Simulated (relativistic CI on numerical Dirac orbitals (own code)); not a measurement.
Sensitivity of the levels of Np LXXII to α

Computed by Dirac-Coulomb-Breit CI, separate exchange-only KLI orbitals for each configuration, derivatives by finite differences, unscaled Slater integrals, QED left out (own radial code, finite nucleus).

Configurations in the expansion (outside the closed core [Ne] 3s2): 3p6 3d4, 3p5 3d5, 3p4 3d6, 3p6 3d3 4p, 3p6 3d2 4s2, 3p6 3d2 4s 4p. Levels of other configurations are missing.

With x = (α/α₀)² − 1 an excitation energy changes as ω = ω₀ + qx; K = 2q/ω₀ is the relative enhancement. Terms are leading LS components, so labels can repeat.

Lowest level 3p6 3d4 3P_0.

```
        Level  ω₀ (cm⁻¹)   q (cm⁻¹)      K
 3p6 3d4 5D_1    1622272  1.771e+06   2.18
 3p6 3d4 3F_4    1740801   1.74e+06      2
 3p6 3d4 5D_2    1798353  1.772e+06   1.97
 3p6 3d4 3F_3    1831073  1.767e+06   1.93
 3p6 3d4 5D_2    3330389  3.532e+06   2.12
 3p6 3d4 5D_0    3340723  3.549e+06   2.12
 3p6 3d4 3H_4    3361866  3.521e+06   2.09
 3p6 3d4 5D_3    3391977  3.536e+06   2.09
 3p6 3d4 3H_5    3413633  3.501e+06   2.05
 3p6 3d4 1I_6    3436862  3.481e+06   2.03
 3p6 3d4 3D_1    3497655  3.548e+06   2.03
 3p6 3d4 3F_3    3510550  3.518e+06      2
 3p6 3d4 3G_4    3518417  3.511e+06      2
 3p6 3d4 3F_2    3546572  3.529e+06   1.99
 3p6 3d4 3F_2    3686251  3.546e+06   1.92
 3p6 3d4 3F_4    3745070  3.537e+06   1.89
 3p6 3d4 1D_2    3905326  3.569e+06   1.83
 3p6 3d4 1S_0    4107785  3.604e+06   1.75
3p5 3d5 3F°_4    5021702  2.064e+06  0.822
 3p6 3d4 5D_4    5077833  5.301e+06   2.09
3p5 3d5 3P°_2    5090241   2.07e+06  0.813
 3p6 3d4 3F_3    5094376  5.307e+06   2.08
 3p6 3d4 3H_6    5152603  5.266e+06   2.04
```

At this charge energies of transitions that change n are usually good to better than 1 %, and those within a shell (Δn = 0) to a few per cent.
